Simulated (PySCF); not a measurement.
**Correlation energy of Rn⁺ (radon, charge +1)**

[Xe] 4f14 5d10 6s2 6p5, 2P determinant. Computed with PySCF 2.14 in def2-QZVPPD with the def2 core potential (60 electrons) (8s7p5d4f1g, 91 functions), with a scalar-relativistic core potential. Frozen: 5s2 5p6 5d10; 7 electrons correlated.

```
  level  correlation energy (mhartree)
   CCSD                        -133.99
    (T)                          -4.01
CCSD(T)                        -138.00
```

Diagnostics: T1 = 0.0056, D1 = 0.0151, largest double amplitude 0.028.

Q: Is a single reference adequate?

A: Yes, within this model without spin-orbit coupling: T1 lies below 0.03 and no double amplitude reaches 0.07.
